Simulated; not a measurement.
`BB(CF)[SiH2]O` + `[OH][SnH3]` → `FC[O][SnH3]` + `BB[SiH2]O`  (substitution at a C–B bond)

Computed with an electronic-structure code on PBE0-D4/def2-TZVP structures; ΔE is electronic, products minus reactants. CBS: MP2 limit from def2 TZ/QZ plus the TZ coupled-cluster correction, frozen cores. def2 core potentials past Kr. For Sn outer-core shells are correlated without core-valence functions, which leaves a few kJ/mol of doubt a bond. One conformer a species, not always the lowest. Close contacts that the SMILES don't draw, and that count in the energies: H···B 1.34 Å in `BB[SiH2]O`.

| species | CCSD/CBS(def2) energy (Eh) |
| --- | --- |
| `BB(CF)[SiH2]O` | -555.84659 |
| `[OH][SnH3]` | -291.57648 |
| `FC[O][SnH3]` | -429.99983 |
| `BB[SiH2]O` | -417.41052 |

(1) Work out ΔE.

Largest T1 diagnostic among the species: 0.014.

Results:

(1) ΔE = (-429.99983) + (-417.41052) − (-555.84659) − (-291.57648) = 0.01272 Eh = +33.4 kJ/mol. CCSD(T)/CBS gives +20.6 kJ/mol.

From PBE to PBE0 (25 % exact exchange), in def2-TZVPP and without D4, ΔE moves by +7.6 kJ/mol. In def2-TZVPP, CCSD(T) changes the Hartree–Fock value by −66.8 kJ/mol (the triples alone add −12.8 kJ/mol) and MP2 changes it by −77.2 kJ/mol.

Wall times of runs on species here (6 to 13 atoms): PBE0-D4/def2-TZVPP single point (4 runs), 0.8 to 4.4 s each; PBE0-D4/def2-TZVP vibrational analysis (3 runs), 21 s to 1.9 min each. They ran on 2 to 4 threads of various Arm Neoverse and Intel Xeon processors (where recorded). Some hosts were shared with other jobs. The program was a development build.
